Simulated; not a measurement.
Pa79+, configuration [Ne] 3s2.

All-electron calculation, scalar-relativistic Kohn-Sham, exchange-only LDA, spin-polarised, spherical densities, point nucleus. Program: a radial shooting solver on a logarithmic mesh with Libxc functionals.

Energy parts (hartree):
| part | energy |
|---|---|
| total | -18505.7793 |
| kinetic | 22891.3368 |
| electron-nucleus | -42452.1642 |
| Hartree | 1230.9352 |
| exchange | -175.8871 |

Orbitals (lengths in bohr, moments of r in powers of bohr; r(90%) holds 90 % of the orbital's charge):
orbital  occ.  eigenvalue (hartree)  r(90%)      <r>      <r^2>  <1/r>
1s          2             -4438.496  0.0256  0.01386  0.0002693  120.6
2s          2             -1045.532  0.0897  0.05756   0.003936  28.76
2p          6             -918.3777  0.0869  0.05327   0.003467  24.12
3s          2             -427.5756   0.203   0.1393    0.02217  11.51

The highest occupied level is 3s at -11634.9 eV. The density falls to 0.001 e/bohr^3 at r = 0.41 bohr.

Time and hardware: the calculation behind this took 0.1 s of wall time on one thread (processor not recorded).
